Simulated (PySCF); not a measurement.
Species: C₄H₁₁BO₂S.
Cartesian coordinates in Å at the GFN2-xTB level; atoms count from 1:
```
atom  x, y, z in Å
C1    -1.5524   -2.1612    0.1170
O2    -1.5870   -0.7595    0.2141
B3    -0.4809    0.0310    0.1970
C4     1.0148   -0.5362    0.0508
C5     2.0726    0.5520    0.0677
S6     3.7437   -0.1886   -0.1515
O7    -0.6422    1.3671    0.3079
C8    -1.9166    1.9643    0.4293
H9    -1.0116   -2.5990    0.9601
H10   -2.5844   -2.5133    0.1269
H11   -1.0707   -2.4796   -0.8109
H12    1.2259   -1.2470    0.8544
H13    1.1048   -1.1003   -0.8819
H14    1.9148    1.2584   -0.7451
H15    2.0682    1.0840    1.0173
H16    4.4154    0.9598   -0.1041
H17   -2.4383    1.9375   -0.5300
H18   -2.5232    1.4402    1.1700
H19   -1.7628    2.9997    0.7341
```

A PySCF run (density fitting, gas phase, GFN2-xTB geometry) gave HOMO -9.17 eV, LUMO 3.16 eV, dipole 2.23 D and E = -732.377 Eh.

Question: Which of these levels was it?
A. LC-wPBE/IGLO-II
B. PBE0/pcSseg-1
C. PBE0/def2-SVPD

Answer: A. It is LC-wPBE/IGLO-II. All candidates on this geometry:

```
level and settings                    kind  basis functions  SCF cycles     E (Eh)  HOMO (eV)  LUMO (eV)  dipole (D)
    PBE0/def2-SVPD           global hybrid              261          14  -731.7555      -6.59       0.13        2.37
     PBE0/pcSseg-1           global hybrid              198          14  -732.0417      -6.49       0.86        2.39
   LC-wPBE/IGLO-II  range-separated hybrid              255          14  -732.3767      -9.17       3.16        2.23
```

The nearest other candidate, by the summed differences of HOMO and LUMO, is PBE0/pcSseg-1: its HOMO differs by +2.68 eV and its LUMO by -2.30 eV. Cycle counts include a coarse-grid stage where the run had one.

Wall times with 19 atoms in the input: PBE0/pcSseg-1 NMR shielding, 78 s; TDDFT PBE0/def2-SVPD, 2 min; LC-wPBE/IGLO-II indirect spin-spin coupling, 2.7 min. They ran on one thread of Arm Neoverse N1. This isn't a like-for-like benchmark. The hosts were shared, so the times are rough.
